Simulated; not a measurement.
Consider the substitution at a C–Zn bond: `[CH3][Zn][CH2]F` + `OB(O)[SiH3]` → `OB([SiH3])OCF` + `[CH3][ZnH]`.

Isolated molecules relaxed with PBE0-D4/def2-TZVP; ΔE leaves out vibrations. CCSD(T)/CBS adds triple-zeta CCSD(T) − MP2 to the extrapolated MP2 energy (def2 sets, frozen cores). Functionals use def2-TZVPP. Scalar relativity is left out up to krypton. One conformer a species, not always the lowest.

`[CH3][Zn][CH2]F`:

```xyz
9

C     0.710   -1.793    0.398
Zn   -0.004   -0.046   -0.044
C    -0.722    1.743   -0.462
F    -0.522    2.592    0.639
H     1.148   -1.792    1.400
H     1.490   -2.089   -0.309
H    -0.073   -2.555    0.374
H    -1.797    1.732   -0.672
H    -0.231    2.208   -1.324
```

`OB(O)[SiH3]`:

```xyz
9

O     0.743   -1.557   -0.082
B     0.109   -0.397   -0.412
O    -0.311   -0.088   -1.672
Si   -0.247    0.969    1.051
H     0.888   -2.177   -0.804
H    -0.137   -0.749   -2.350
H     0.312    0.537    2.359
H     0.356    2.284    0.694
H    -1.713    1.179    1.216
```

`OB([SiH3])OCF`:

```xyz
12

O    -0.196    0.756   -1.427
B    -0.261   -0.055   -0.344
Si   -1.364   -1.758   -0.407
O     0.405    0.210    0.837
C     1.365    1.188    0.952
F     0.858    2.426    0.594
H     0.239    1.602   -1.270
H    -0.490   -2.945   -0.187
H    -2.387   -1.749    0.676
H    -2.058   -1.920   -1.712
H     1.673    1.250    1.996
H     2.217    0.995    0.292
```

`[CH3][ZnH]`:

Cartesian coordinates in Å:
```
C 0.697 -0.056 0.109
Zn -1.215 0.098 -0.191
H 1.166 0.930 0.168
H 0.907 -0.583 1.044
H 1.179 -0.608 -0.702
H -2.736 0.220 -0.429
```

| level | ΔE (eV) |
| --- | --- |
| ωB97X-V | 0.05 |
| CCSD/def2-TZVPP | 0.08 |

Q: What does CCSD(T)/CBS give? (Estimate.)

A: The calculation gave: +0.16 eV. The listed levels differ from it by -0.11, -0.08 eV.

Largest T1 diagnostic among the species: 0.014.

In def2-TZVPP, CCSD(T) changes the Hartree–Fock value by +0.15 eV (the triples alone add +0.00 eV) and MP2 changes it by +0.22 eV. From PBE to PBE0 (25 % exact exchange), in def2-TZVPP and without D4, ΔE moves by −0.05 eV.

CCSD(T)/CBS has its own doubt, a few kJ/mol, so smaller differences from it don't rank the levels.

Wall times of runs on species here (6 to 12 atoms): PBE0-D4/def2-TZVPP single point (4 runs), 1 to 3.6 s each; wB97X-V/def2-TZVPP single point (4 runs), 2.5 to 9.5 s each; PBE0-D4/def2-TZVP relaxation (4 runs), 3.7 s to 1.9 min each; PBE0-D4/def2-TZVP vibrational analysis (2 runs), 20 s to 1.8 min each; CCSD(T)/def2-TZVPP single point (2 runs), 83 s to 3.5 min each. They ran on 2 to 4 threads of various Arm Neoverse and Intel Xeon processors. The hosts were shared, and the program was a development build.
